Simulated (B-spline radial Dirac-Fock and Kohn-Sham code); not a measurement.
# Electron momentum distribution of Ra⁷³⁺: Compton profiles

System: radium as Ra⁷³⁺ in the configuration 1s2 2s2 2p6 3s2 3p3.

These are calculated numbers from a radial atomic solver; the model is the impulse approximation on configuration-average Dirac-Fock orbitals. pz is in atomic units of momentum; subshell profiles are per electron, for a selection of subshells; open shells are spread over both j values by their weights.

```csv
pz,J total,J 2p1/2,J 2p3/2,J 3p3/2
0,0.3780,0.0136,0.0157,0.0356
0.8,0.3768,0.0136,0.0157,0.0356
1,0.3761,0.0136,0.0157,0.0356
1.2,0.3752,0.0136,0.0157,0.0356
1.4,0.3742,0.0136,0.0157,0.0356
1.6,0.3731,0.0136,0.0157,0.0356
1.8,0.3718,0.0136,0.0157,0.0356
2,0.3703,0.0136,0.0157,0.0356
2.5,0.3661,0.0135,0.0157,0.0355
3,0.3610,0.0135,0.0157,0.0354
4,0.3485,0.0135,0.0157,0.0350
5,0.3335,0.0135,0.0157,0.0343
7,0.2980,0.0135,0.0156,0.0314
10,0.2416,0.0133,0.0153,0.0238
15,0.1672,0.0126,0.0142,0.0100
20,0.1231,0.0113,0.0122,0.00336
30,0.07199,0.00781,0.00735,0.00193
40,0.04146,0.00464,0.00375,0.00143
60,0.01573,0.00142,0.000847,0.000364
100,0.003894,0.000173,6.08e-05,2.43e-05
```

J(0) = 0.3780. The 3s1/2 subshell gives the largest part, 30 %.

Mean momentum ⟨p⟩ by subshell (a.u.): 1s1/2 102, 2s1/2 37.0, 2p1/2 48.0, 2p3/2 39.8, 3s1/2 20.2, 3p1/2 23.9, 3p3/2 21.5.
